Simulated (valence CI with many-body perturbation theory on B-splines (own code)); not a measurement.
E1 transitions of Sg CI

Method: relativistic CI+MBPT: four valence electrons over a frozen Dirac-Fock core [He], a basis of 11 s, 11 p, 9 d, 7 f, 5 g, 2 h, 1 i functions for each j, with the one-electron correlation potential Σ1, the two-electron term Σ2, the three-electron term Σ3, Breit, model QED; selected CI, second order for the rest (own B-spline code, finite nucleus).

The last digits are not significant, and no measured levels were compared; by estimate large intervals hold to a few tenths of a per cent, small ones and those within an open d or f shell to about a per cent. Among the levels kept, up to 270 cm⁻¹ of a level comes from second order outside the variational space, and about a tenth of that is noise between levels of different J, which matters for small intervals.

Lines 151 to 200 of 265 in falling wavelength, among levels below 282680 × 10³ cm⁻¹, chosen from the strongest by gf and those to the six lowest levels. Wavelengths and rates use the calculated energies. Electric multipoles are in the length gauge, E1 and E2 with the static RPA response of the core. Weak lines are less certain than strong ones. Lines between different terms over intervals too small for the method are left out, as are lines whose strength nearly cancels. The highest levels of a list are the least certain.

Levels are named by their leading jj configuration (3d3/2^4 stands for four electrons in 3d with j = 3/2), which in mixed levels can hold well under half, so a name can repeat and another be missing. Letters in brackets count levels of one name in rising energy.

| λ vac (Å) | Upper | Lower | A (s⁻¹) | S (a.u.) |
| --- | --- | --- | --- | --- |
| 0.7132 | (2p1/2 2p3/2^3) J=2 | (2s 2p1/2^2 2p3/2) J=2 | 9.56e+10 | 8.56e-08 |
| 0.7118 | (2s 2p3/2^3) J=1 | (2s^2 2p1/2 2p3/2) J=2 | 1.29e+11 | 6.88e-08 |
| 0.7113 | (2s 2p3/2^3) J=1 | (2s^2 2p1/2 2p3/2) J=1 | 6.89e+11 | 3.67e-07 |
| 0.7109 | (2s 2p1/2 2p3/2 3s) J=2 [a] | (2s 2p1/2 2p3/2^2) J=1 [a] | 3.81e+13 | 3.38e-05 |
| 0.7094 | (2s 2p1/2 2p3/2 3s) J=3 | (2s 2p1/2 2p3/2^2) J=2 [b] | 6.01e+13 | 7.42e-05 |
| 0.7091 | (2s 2p1/2 2p3/2 3s) J=1 [a] | (2s 2p1/2 2p3/2^2) J=1 [b] | 9.36e+13 | 4.94e-05 |
| 0.7089 | (2s 2p1/2^2 3s) J=1 | (2s 2p1/2^2 2p3/2) J=1 | 2.66e+14 | 1.40e-04 |
| 0.7088 | (2s 2p1/2 2p3/2 3s) J=1 [a] | (2s 2p1/2 2p3/2^2) J=1 [a] | 1.11e+14 | 5.84e-05 |
| 0.7076 | (2s 2p1/2 2p3/2 3s) J=2 [b] | (2s 2p1/2 2p3/2^2) J=1 [b] | 5.55e+14 | 4.85e-04 |
| 0.7074 | (2s 2p1/2 2p3/2 3s) J=1 [a] | (2s 2p1/2 2p3/2^2) J=0 | 4.00e+14 | 2.10e-04 |
| 0.7073 | (2s 2p1/2 2p3/2 3s) J=2 [b] | (2s 2p1/2 2p3/2^2) J=2 [b] | 1.28e+14 | 1.12e-04 |
| 0.7057 | (2s 2p1/2^2 3s) J=0 | (2s 2p1/2^2 2p3/2) J=1 | 1.57e+15 | 2.72e-04 |
| 0.7039 | (2s 2p1/2 2p3/2 3s) J=2 [a] | (2s 2p1/2 2p3/2^2) J=3 | 4.82e+13 | 4.15e-05 |
| 0.7038 | (2s^2 2p3/2 3s) J=1 | (2s^2 2p3/2^2) J=0 | 5.51e+14 | 2.84e-04 |
| 0.7035 | (2s 2p1/2 2p3/2 3s) J=1 [b] | (2s 2p1/2 2p3/2^2) J=1 [b] | 3.16e+14 | 1.63e-04 |
| 0.7034 | (2s 2p1/2 2p3/2 3s) J=0 | (2s 2p1/2 2p3/2^2) J=1 [b] | 8.68e+14 | 1.49e-04 |
| 0.7033 | (2s 2p1/2 2p3/2 3s) J=1 [b] | (2s 2p1/2 2p3/2^2) J=1 [a] | 3.40e+14 | 1.75e-04 |
| 0.7032 | (2s 2p1/2 2p3/2 3s) J=1 [b] | (2s 2p1/2 2p3/2^2) J=2 [b] | 1.13e+15 | 5.82e-04 |
| 0.7031 | (2s 2p1/2 2p3/2 3s) J=0 | (2s 2p1/2 2p3/2^2) J=1 [a] | 1.04e+15 | 1.79e-04 |
| 0.7028 | (2s 2p1/2^2 3s) J=1 | (2s 2p1/2^2 2p3/2) J=2 | 1.38e+15 | 7.08e-04 |
| 0.7025 | (2s 2p1/2 2p3/2 3s) J=2 [c] | (2s 2p1/2 2p3/2^2) J=1 [a] | 8.01e+13 | 6.85e-05 |
| 0.7025 | (2s 2p1/2 2p3/2 3s) J=3 | (2s 2p1/2 2p3/2^2) J=3 | 7.37e+14 | 8.82e-04 |
| 0.7024 | (2s 2p1/2 2p3/2 3s) J=2 [c] | (2s 2p1/2 2p3/2^2) J=2 [b] | 6.37e+14 | 5.45e-04 |
| 0.7023 | (2s 2p1/2 2p3/2 3s) J=1 [c] | (2s 2p1/2 2p3/2^2) J=1 [a] | 6.25e+14 | 3.20e-04 |
| 0.7023 | (2s 2p1/2 2p3/2 3s) J=2 [a] | (2s 2p1/2 2p3/2^2) J=2 [a] | 7.36e+14 | 6.29e-04 |
| 0.7023 | (2s 2p1/2 2p3/2 3s) J=1 [c] | (2s 2p1/2 2p3/2^2) J=2 [b] | 1.08e+14 | 5.55e-05 |
| 0.7020 | (2s^2 2p1/2 3s) J=1 | (2s^2 2p1/2 2p3/2) J=2 | 1.36e+15 | 6.98e-04 |
| 0.7019 | (2s 2p1/2 2p3/2 3s) J=1 [b] | (2s 2p1/2 2p3/2^2) J=0 | 1.31e+14 | 6.73e-05 |
| 0.7016 | (2s^2 2p1/2 3s) J=0 | (2s^2 2p1/2 2p3/2) J=1 | 1.64e+15 | 2.80e-04 |
| 0.7016 | (2s^2 2p1/2 3s) J=1 | (2s^2 2p1/2 2p3/2) J=1 | 2.71e+14 | 1.39e-04 |
| 0.7009 | (2s 2p1/2 2p3/2 3s) J=3 | (2s 2p1/2 2p3/2^2) J=2 [a] | 2.94e+13 | 3.49e-05 |
| 0.7004 | (2s 2p1/2 2p3/2 3s) J=2 [b] | (2s 2p1/2 2p3/2^2) J=3 | 1.15e+15 | 9.76e-04 |
| 0.7002 | (2s 2p1/2 2p3/2 3s) J=1 [a] | (2s 2p1/2 2p3/2^2) J=2 [a] | 1.23e+15 | 6.26e-04 |
| 0.7000 | (2s^2 2p3/2 3s) J=2 | (2s^2 2p3/2^2) J=2 | 8.28e+14 | 7.01e-04 |
| 0.6994 | (2s^2 2p3/2 3s) J=1 | (2s^2 2p3/2^2) J=2 | 1.37e+15 | 6.96e-04 |
| 0.6988 | (2s 2p1/2 2p3/2 3s) J=2 [b] | (2s 2p1/2 2p3/2^2) J=2 [a] | 7.62e+13 | 6.42e-05 |
| 0.6956 | (2s 2p1/2 2p3/2 3s) J=2 [c] | (2s 2p1/2 2p3/2^2) J=3 | 9.32e+13 | 7.74e-05 |
| 0.6939 | (2s 2p1/2 2p3/2 3s) J=1 [c] | (2s 2p1/2 2p3/2^2) J=2 [a] | 7.83e+13 | 3.87e-05 |
| 0.6869 | (2s^2 2p1/2 4s) J=1 | (2s^2 2p3/2^2) J=2 | 3.78e+11 | 1.81e-07 |
| 0.6803 | (2s 2p1/2 2p3/2 3p1/2) J=1 | (2s^2 2p3/2^2) J=2 | 7.83e+11 | 3.65e-07 |
| 0.6800 | (2s 2p1/2 2p3/2 3p1/2) J=2 [a] | (2s^2 2p3/2^2) J=2 | 3.01e+10 | 2.34e-08 |
| 0.6791 | (2s 2p1/2 2p3/2 3p1/2) J=3 | (2s^2 2p3/2^2) J=2 | 7.41e+09 | 8.02e-09 |
| 0.6760 | (2s 2p1/2^2 3p1/2) J=1 | (2s^2 2p1/2 2p3/2) J=2 | 7.90e+11 | 3.61e-07 |
| 0.6755 | (2s 2p1/2^2 3p1/2) J=1 | (2s^2 2p1/2 2p3/2) J=1 | 2.50e+11 | 1.14e-07 |
| 0.6755 | (2s 2p1/2 2p3/2 3p1/2) J=2 [b] | (2s^2 2p3/2^2) J=2 | 2.19e+12 | 1.67e-06 |
| 0.6753 | (2s 2p1/2^2 3p1/2) J=0 | (2s^2 2p1/2 2p3/2) J=1 | 7.04e+12 | 1.07e-06 |
| 0.6739 | (2s 2p1/2 2p3/2 3p1/2) J=2 [c] | (2s^2 2p3/2^2) J=2 | 8.21e+11 | 6.20e-07 |
| 0.6323 | (2s^2 2p1/2 3p3/2) J=2 | (2s 2p1/2^2 2p3/2) J=1 | 7.89e+11 | 4.92e-07 |
| 0.6322 | (2s^2 2p1/2 3p3/2) J=1 | (2s 2p1/2^2 2p3/2) J=1 | 2.04e+11 | 7.62e-08 |
| 0.6275 | (2s^2 2p1/2 3p3/2) J=2 | (2s 2p1/2^2 2p3/2) J=2 | 1.58e+11 | 9.66e-08 |

Run time: the run behind this took 2.6 min of wall time on one thread of Arm Neoverse V2. The host was shared with other jobs.
